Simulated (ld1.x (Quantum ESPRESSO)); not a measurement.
Building the TM semilocal potential for dysprosium (Dy) (Wu–Cohen, scalar-relativistic).

ld1.x (Quantum ESPRESSO) 7.5 input, shortened:

```
&input
   title='Dy', zed=66., rel=1, dft='WC', iswitch=3,
   config='[Xe] 4f10 5d0 6s0.5 6p0'
 /
 &inputp
   pseudotype=1, tm=.true., lloc=2,
   nlcc=.true., new_core_ps=.true.
 /
4
5S  1  0   2.00   0.00  1.35  1.35  0.0
5P  2  1   6.00   0.00  2.25  2.25  0.0
4F  4  3  10.00   0.00  1.35  1.35  0.0
5D  3  2   0.00   0.00  3.50  3.50  0.0
 &test
   configts(1)='4f10 5s2 5p6 5d0 6s0.5 6p0'
 /
```

Occupied shells without a wave of their own: 6s. They enter only through the test configuration that unscreens the potential, and ld1.x also counts them in the model core charge.

All-electron outer shells of the reference configuration (Wu–Cohen, scalar-relativistic, ld1.x):

```
shell  level (eV)  outermost node (bohr)  outermost maximum (bohr)
   4p     -301.49                   0.28                      0.51
   4d     -163.01                   0.26                      0.53
   5s      -59.15                   0.63                      1.16
   5p      -35.53                   0.67                      1.33
   4f      -13.22                      –                      0.54
   6s      -11.43                   1.56                      3.11
   5d      -10.04                   0.76                      1.96
   6p       -7.61                   1.87                      4.00
```

Results:

* Cutoffs needed: 230 Ry and over 300 Ry (the cutoffs (Ry, on a coarse ladder) from which the occupation-weighted sum of valence levels, in a spherical-Bessel basis at the reference potential, stays within 10 and 1 mRy of its value at 400 Ry)
* Ghost test: no extra level below or beside the all-electron valence levels (s, p, f, d tested); the semilocal form is local in each channel, so this says nothing of the separable form that plane-wave codes build from it (spherical-Bessel basis up to 400 Ry, 20 bohr box)
* Largest excitation error: -121 meV (all-electron minus pseudo) for 4f10 5s2 5p6 5d0 6s2 6p0, out of 7 test configurations

ld1.x takes every shell without a wave as core, so the model core holds the 6s electrons as well and exchange and correlation see them twice. This cancels in the reference configuration, but the file is broken for other ones, and its errors say nothing about a proper core correction.

Generation and tests took about 2.6 s on one core of a shared server CPU.
